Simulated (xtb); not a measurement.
Species: H2GeS, SMILES `[SH][GeH]` (charge 0, multiplicity 3).

### Question
Give a relaxed geometry from xtb with GFN2-xTB.

### Answer
Several could match; the one computed here: the end point of this relaxation (other conformers can exist; outside a Z-matrix the atoms follow the SMILES, hydrogens last).
Cartesian coordinates (Å) in one orientation:
```xyz
4

S     -1.041     0.266     0.613
Ge     0.942     0.669    -0.333
H     -1.734    -0.339    -0.371
H      1.832    -0.596     0.091
```
